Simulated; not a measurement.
Someone proposes this structure and relaxes it. C3H9O2Si (intended: SMILES CO[Si](C)OC), torsions set: C1-O2-Si3-C4 = -60 deg, C4-Si3-O5-C6 = 120 deg.

```xyz
15

C     -2.2391    -0.9981    -0.7722
O     -0.8712    -0.9490    -0.5373
Si     0.0164     0.1586     0.2957
C     -0.2037     1.8773    -0.5186
O      1.5325    -0.4069     0.2281
C      2.4036    -0.7536     1.2763
H     -2.5795    -0.1099    -1.3121
H     -2.4425    -1.8841    -1.3737
H     -2.7932    -1.0657     0.1672
H      0.2117     1.8675    -1.5262
H     -1.2561     2.1419    -0.5892
H      0.2971     2.6623     0.0396
H      2.6761    -1.8052     1.1679
H      1.9434    -0.5952     2.2511
H      3.3044    -0.1399     1.2035
```
Charge 0, spin multiplicity 2.

Task: Describe the outcome of relaxing it with B3LYP (VWN5)/def2-TZVP, unrestricted.

Result: After 22 energy evaluations the energy has fallen by 3.54 kcal/mol and the intended bonds are there. The end point (C1): minimum. The set torsions now read -73, -169°.

Final geometry:
```xyz
15

C     -1.9912    -1.1453    -0.6345
O     -0.6379    -0.8185    -0.3688
Si    -0.0739     0.5237     0.4226
C     -0.2178     2.0789    -0.6268
O      1.5386     0.2890     0.6511
C      2.1575    -0.8672     1.1958
H     -2.4199    -0.4800    -1.3910
H     -2.0251    -2.1671    -1.0144
H     -2.6048    -1.0886     0.2702
H      0.3227     1.9333    -1.5667
H     -1.2614     2.3066    -0.8512
H      0.2145     2.9329    -0.1032
H      1.8999    -1.7598     0.6205
H      1.8615    -1.0201     2.2384
H      3.2372    -0.7179     1.1580
```

At the end point <S²> = 0.75. Bonds are judged by distance (1.2 times the sum of covalent radii, 1.32 for bridging hydrogen, 1.5 where pieces are held stiffly; atoms across a flat four-ring of two O, N, S or halogen bridges, and doubly bridged s-block atoms, are not joined).
